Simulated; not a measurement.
The input (input.yaml):

```yaml
crystal:
  periodic: [false, false, false]
  atoms:
    - { symbol: B, position_ang: [-0.001806, 0.014186, -0.288847] }
    - { symbol: H, position_ang: [-0.003524, 0.055122, 0.89835] }
    - { symbol: F, position_ang: [1.120292, -0.020116, -0.958941] }
    - { symbol: F, position_ang: [-1.122145, -0.021016, -0.961901] }
    - { symbol: Si, position_ang: [0.004499, -0.010132, 3.573546] }
    - { symbol: H, position_ang: [-0.757146, -1.186036, 4.044641] }
    - { symbol: H, position_ang: [1.401807, -0.072302, 4.051033] }
    - { symbol: H, position_ang: [-0.641977, 1.240294, 4.02432] }
magnetization:
  spin_polarized: true
  initial_magnetization: 1
basis:
  gaussian: { orbitals: "6-31G*" }
hamiltonian:
  xc: hf
relax:
  f_tol: 0.03
  max_steps: 50
```

Launched with:

```bash
$ dft run input.yaml --threads 1 --pin off --max-ram 2048MiB --backend cpu --events-out ev --progress --plain --runs-dir out
```

Hardware: 1 thread of Arm Neoverse V2, on a shared host.

Question: Roughly how long does this run take, and how much memory?

Answer: 11 s, with a peak of 0.14 GiB, for 11 ionic steps.
